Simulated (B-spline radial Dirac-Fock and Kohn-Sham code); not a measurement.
## Md¹⁰⁺: L3-M45M45 lines in intermediate coupling

System: mendelevium as Md¹⁰⁺ in the configuration 1s2 2s2 2p6 3s2 3p6 3d10 4s2 4p6 4d10 4f14 5s2 5p6 5d10 5f5 6s2 6p6.

Input of the calculation (task.json; shells as n, l, electrons):

```json
{"items": [{
  "Z": 101,
  "q": 10,
  "cfg": [[1, 0, 2], [2, 0, 2], [2, 1, 6], [3, 0, 2], [3, 1, 6], [3, 2, 10], [4, 0, 2], [4, 1, 6], [4, 2, 10], [4, 3, 14], [5, 0, 2], [5, 1, 6], [5, 2, 10], [5, 3, 5], [6, 0, 2], [6, 1, 6]],
  "A": 258,
  "rrms": 5.8921,
  "do": ["binding", "quiet", "double"]
}]}
```

Command: `python xray_run.py task.json out`

The computed values come from an atomic code on a B-spline grid: Dirac-Fock ΔSCF + Breit + QED. The two-hole levels come from diagonalising the Coulomb interaction among the jj configurations; intensities are independent-particle Coulomb rates. Kinetic energies are from the vacuum level. Electron correlation is not included. Open outer shells are spectators and are not coupled to the holes.

```tsv
kinetic energy (eV)	J	leading jj holes (weight)	leading LS term (weight)	intensity (%)
11205.1	0	M4M4 (1.00)	³P0 (0.56)	0.5
11239.1	2	M4M4 (1.00)	³F2 (0.65)	2.7
11500.1	4	M4M5 (1.00)	¹G4 (0.83)	47.2
11501.1	1	M4M5 (1.00)	³P1 (1.00)	0.4
11507.6	2	M4M5 (1.00)	³P2 (0.51)	6.1
11521.6	3	M4M5 (1.00)	³F3 (1.00)	8.1
11750.5	0	M5M5 (1.00)	¹S0 (0.56)	1.4
11779.8	2	M5M5 (1.00)	¹D2 (0.48)	7.7
11791.9	4	M5M5 (1.00)	³F4 (0.83)	25.9
```

The strongest line, by its leading LS label ¹G4, lies at 11500.1 eV. The mean weight of the leading component is 1.00 in jj and 0.71 in LS coupling, so jj labels describe these levels better.
